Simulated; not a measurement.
Complexes of Mo with 0 d electrons: r2SCAN-D4/def2-TZVP single points on relaxed structures, gas phase. Core potentials for Mo, no spin–orbit coupling. Binding counts from free atoms in the multiplicity of their measured ground term, without zero-point energy. Names give formal oxidation states. A dash marks a value that wasn't run or was left out as unsound. The structures are stationary points that may keep the symmetry of their start. Remarks come from the PBE and PBE0 runs and from stability tests at other levels; not every state was tested. HOMO above LUMO (over both spins in singlets and doublets, within one spin in higher multiplets; at PBE or PBE0), or a gap under 0.15 eV within one spin, warns that the state may not be the lowest or that an electron is smeared out.

```csv
species,atoms,state,geometry,HOMO (eV),LUMO (eV),gap (eV),vertical triplet (eV),binding per atom (eV),point group (within 0.1 Å),remarks
Mo(CtBu)(OMe)3 (C8H18MoO3),30,singlet,PBE-D4/def2-SVP,-5.62,-1.26,4.36,–,4.18,–,restricted SCF unstable in HF
MoOCl4 (MoCl4O),6,singlet,PBE-D4/def2-SVP,-7.98,-6.36,1.62,1.34,3.47,C4v,restricted SCF unstable in HF
Mo(OH)F5 (MoOF5H),8,singlet,r2SCAN-D4/def2-SVP,-10.05,-5.76,4.29,4.04,4.10,–,–
MoO2(NMe2)2 (C4H12MoN2O2),21,singlet,PBE-D4/def2-SVP,-5.58,-2.41,3.17,3.10,4.11,–,–
Mo(CH)Cl3 (CHCl3Mo),6,singlet,PBE0-D4/def2-SVP,-7.12,-4.20,2.92,2.40,3.60,C3v,"restricted SCF unstable in HF, gap within one spin near zero at PBE or PBE0 (triplet)"
```

Problem. Estimate the rows for MoSeBr4 (singlet, r2SCAN-D4/def2-SVP geometry); Mo(CH)(OtBu)3 (C13H28MoO3) (singlet, PBE-D4/def2-SVP geometry).

Solution. 
```csv
species,atoms,state,geometry,HOMO (eV),LUMO (eV),gap (eV),vertical triplet (eV),binding per atom (eV),point group (within 0.1 Å),remarks
MoSeBr4,6,singlet,r2SCAN-D4/def2-SVP,-6.96,-5.78,1.18,–,2.71,C4v,restricted SCF unstable in HF
Mo(CH)(OtBu)3 (C13H28MoO3),45,singlet,PBE-D4/def2-SVP,-5.76,-1.44,4.32,3.46,4.23,–,restricted SCF unstable in HF
```

The gap (eV) runs from 1.18 (MoSeBr4) to 4.36 (Mo(CtBu)(OMe)3). The vertical triplet (eV) runs from 1.34 (MoOCl4) to 4.04 (Mo(OH)F5).

Cost: 27 of the runs behind this (inputs of 6 to 45 atoms) took 2.7 to 51 s of wall time each (median 16 s), on 2 to 4 threads of various AMD EPYC, Arm Neoverse and Intel Xeon processors, plus one NVIDIA H100 GPU for 8 of the runs. For example: PBE0-D4/def2-SVP relaxation (6 atoms), 10 s on 4 threads; PBE-D4/def2-SVP relaxation (4 runs, 6 to 45 atoms), 7.5 to 40 s each on 2 to 4 threads, plus one NVIDIA H100 GPU for 2 of the runs. Launch command of the longest: `dft run in.yaml --threads 4 --pin off --events-out ev --progress --plain --max-ram 4787MiB`. Each time covers all that its run computed. The hosts and some GPUs were shared, so the times are rough. The program was a development build.
